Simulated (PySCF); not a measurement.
H2AlBr (SMILES [AlH2][Br]), singlet, geometry from GFN2-xTB (such geometries of metal compounds can be far from the true shape); PySCF with B3LYP/6-31G*, IEF-PCM(water).

This input is right and runs as meant.

The PySCF input:
```python
from pyscf import gto, scf, dft, solvent

mol = gto.M(
    atom='''
Al   -0.836494   -1.271356    0.217595
H    -0.412208   -2.322643    1.250431
H    -2.114744   -1.517977   -0.593100
Br    0.382896    0.581950   -0.099602
''',
    basis='6-31g*',
    charge=0,
    spin=0,
    verbose=4,
)

mf = dft.RKS(mol)
mf.xc = 'b3lyp'
mf = mf.PCM()
mf.with_solvent.method = 'IEF-PCM'
mf.with_solvent.eps = 78.3553
mf.kernel()
```

It converges to -2817.56381 Eh.

Edit:
```diff
 mf.with_solvent.method = 'IEF-PCM'
-mf.with_solvent.eps = 78.3553
+mf.with_solvent.eps = 'water'
 mf.kernel()
```

Question: Predict the outcome of the edited job.

Answer: Eps was given the solvent's name. The program stops before any SCF cycle: `TypeError: unsupported operand type(s) for -: 'str' and 'float'`.

Edit:
```diff
 mf = mf.PCM()
-mf.with_solvent.method = 'IEF-PCM'
+mf.with_solvent.method = 'IEFPCM-SMD'
 mf.with_solvent.eps = 78.3553
```

Question: What does the program do after this edit?

Answer: The model's name is misspelt. The program stops before any SCF cycle: `RuntimeError: Unknown implicit solvent model: IEFPCM-SMD`.

Edit:
```diff
 mf.xc = 'b3lyp'
-mf = mf.PCM()
-mf.with_solvent.method = 'IEF-PCM'
-mf.with_solvent.eps = 78.3553
+mf.PCM()
 mf.kernel()
```

Question: What happens when this is run?

Answer: mf.PCM() returns a new object, which wasn't kept. The run ends without an error, but with the wrong result: -2817.55711 Eh against -2817.56381 Eh for the correct input (4.20 kcal/mol).
